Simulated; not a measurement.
Species: Cu4+. Configuration: [Ar] 3d7. Method: scalar-relativistic Kohn-Sham, LDA (Slater exchange, Perdew-Wang correlation), spin-polarised, spherical densities, point nucleus; open shells are filled with parallel spins first; computed with a radial shooting solver on a logarithmic mesh with Libxc functionals.

Local quantities along the radius. ELF = 1/(1 + alpha^2) is the electron localisation function; alpha = (tau - tau_W)/tau_unif compares the Pauli kinetic energy density with that of the uniform gas (summed over spins); r v_xc is r times the local exchange-correlation potential of spin up (hartree bohr); s = |grad rho|/(2 (3 pi^2)^(1/3) rho^(4/3)) is the reduced gradient. tau is taken from the large components.

r (bohr),ELF,alpha,r v_xc,s
0.001952,1.000,0.01738,-0.04980,0.5100
0.002461,1.000,0.01760,-0.06198,0.4863
0.003129,1.000,0.01813,-0.07751,0.4689
0.003977,1.000,0.01906,-0.09659,0.4578
0.005016,1.000,0.02045,-0.1190,0.4526
0.006377,0.999,0.02258,-0.1468,0.4527
0.008042,0.999,0.02565,-0.1787,0.4581
0.01022,0.999,0.03044,-0.2171,0.4697
0.01289,0.999,0.03765,-0.2593,0.4876
0.01639,0.998,0.04985,-0.3073,0.5147
0.02083,0.995,0.07121,-0.3579,0.5525
0.02628,0.988,0.1098,-0.4063,0.6014
0.0334,0.965,0.1906,-0.4517,0.6653
0.04212,0.886,0.3592,-0.4872,0.7324
0.05355,0.652,0.7299,-0.5141,0.7720
0.06808,0.365,1.318,-0.5394,0.6966
0.08585,0.290,1.566,-0.5820,0.4825
0.1091,0.447,1.111,-0.6605,0.3097
0.1376,0.692,0.6672,-0.7548,0.3163
0.175,0.807,0.4883,-0.8340,0.4360
0.2224,0.753,0.5730,-0.8620,0.6105
0.2805,0.432,1.147,-0.8439,0.7330
0.3566,0.202,1.986,-0.8522,0.4985
0.4497,0.403,1.216,-0.9554,0.2238
0.5717,0.718,0.6273,-1.086,0.2994
0.721,0.784,0.5255,-1.138,0.4855
0.9166,0.704,0.6480,-1.083,0.7460
1.165,0.465,1.073,-0.9354,1.148
1.469,0.177,2.159,-0.7426,1.825
1.868,0.035,5.239,-0.5313,3.220
2.356,0.005,14.75,-0.3438,6.404
2.995,0.000,58.67,-0.1872,15.95

On this mesh the ELF has minima near r = 0.086, 0.36 bohr, which separate the shells, and maxima near 0.17 (0.81), 0.72 (0.78).

Self-consistent cycle (total energy in hartree, residual of the potential): 1: -1640.036859, 1e+01; 2: -1645.398460, 5e+00; 3: -1647.521999, 5e-01; 4: -1647.575906, 5e-01; 5: -1647.603939, 1e-02; 6: -1647.604028, 7e-04; 7: -1647.604028, 3e-04; 8: -1647.604028, 1e-04; 9: -1647.604028, 5e-05; 10: -1647.604028, 2e-05; 11: -1647.604028, 7e-06; 12: -1647.604028, 1e-07; 13: -1647.604028, 1e-08; 14: -1647.604028, 1e-09.

The run behind this took 0.19 s of wall time on one thread (processor not recorded).
